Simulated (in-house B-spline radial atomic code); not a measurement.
Orbital energies and mean radii along the 85-electron series, configuration 1s2 2s2 2p6 3s2 3p6 3d10 4s2 4p6 4d10 4f14 5s2 5p6 5d10 5f5/2(5) 6s2. The effective charge is n√(-2ε), a non-relativistic measure. Computed with a B-spline radial code for spherical atoms: Dirac-Hartree-Fock, jj configuration that fills j = l - 1/2 first, finite nuclei.

For ions that NIST doesn't list, the configuration is carried over from the isoelectronic series.

| ion | Z | energy of 6s1/2 (Eh) | mean radius of 6s1/2 (bohr) | energy of 5p3/2 (Eh) | mean radius of 5p3/2 (bohr) | energy of 5d3/2 (Eh) | mean radius of 5d3/2 (bohr) | energy of 5f5/2 (Eh) | mean radius of 5f5/2 (bohr) | effective charge of 6s1/2 |
| --- | --- | --- | --- | --- | --- | --- | --- | --- | --- | --- |
| Hs23+ | 108 | -21.073 | 0.88351 | -34.374 | 0.56419 | -28.779 | 0.59016 | -20.768 | 0.66351 | 38.952 |
| Mt24+ | 109 | ? | ? | ? | ? | ? | ? | ? | ? | ? |
| Ds25+ | 110 | ? | ? | ? | ? | ? | ? | ? | ? | ? |
| Rg26+ | 111 | -25.376 | 0.82329 | -40.159 | 0.53628 | -34.155 | 0.55705 | -25.377 | 0.61692 | 42.744 |
| Cn27+ | 112 | ? | ? | ? | ? | ? | ? | ? | ? | ? |
| Fl29+ | 114 | -30.086 | 0.76991 | -46.356 | 0.51094 | -39.937 | 0.52752 | -30.368 | 0.57722 | 46.543 |
| Mc30+ | 115 | -31.751 | 0.75339 | -48.512 | 0.503 | -41.954 | 0.51837 | -32.116 | 0.56523 | 47.813 |
| Lv31+ | 116 | -33.463 | 0.73746 | -50.715 | 0.4953 | -44.016 | 0.50953 | -33.906 | 0.55378 | 49.085 |
| Ts32+ | 117 | -35.224 | 0.72206 | -52.963 | 0.48782 | -46.123 | 0.50099 | -35.738 | 0.54284 | 50.36 |
| Og33+ | 118 | -37.036 | 0.70717 | -55.256 | 0.48056 | -48.275 | 0.49273 | -37.612 | 0.53237 | 51.639 |

(1) Fill in the row of Mt24+.

(2) Fill in the row of Ds25+.

(3) Fill in the row of Cn27+.

(4) How does the screening of 6s1/2 change?

Answers

(1) energy of 6s1/2 (Eh): -22.463; mean radius of 6s1/2 (bohr): 0.86259; energy of 5p3/2 (Eh): -36.256; mean radius of 5p3/2 (bohr): 0.55458; energy of 5d3/2 (Eh): -30.526; mean radius of 5d3/2 (bohr): 0.57868; energy of 5f5/2 (Eh): -22.261; mean radius of 5f5/2 (bohr): 0.6471; effective charge of 6s1/2: 40.216.

(2) energy of 6s1/2 (Eh): -23.897; mean radius of 6s1/2 (bohr): 0.84254; energy of 5p3/2 (Eh): -38.185; mean radius of 5p3/2 (bohr): 0.54528; energy of 5d3/2 (Eh): -32.318; mean radius of 5d3/2 (bohr): 0.56766; energy of 5f5/2 (Eh): -23.798; mean radius of 5f5/2 (bohr): 0.63159; effective charge of 6s1/2: 41.48.

(3) energy of 6s1/2 (Eh): -26.9; mean radius of 6s1/2 (bohr): 0.80481; energy of 5p3/2 (Eh): -42.179; mean radius of 5p3/2 (bohr): 0.52757; energy of 5d3/2 (Eh): -36.038; mean radius of 5d3/2 (bohr): 0.54684; energy of 5f5/2 (Eh): -26.998; mean radius of 5f5/2 (bohr): 0.60301; effective charge of 6s1/2: 44.009.

(4) Z less the effective charge goes from 69.05 at Z = 108 to 66.36 at Z = 118.

Time and hardware: 10 timed runs behind this needed 0.82 to 1.4 s of wall time each (median 0.98 s), on one thread (processor not recorded).
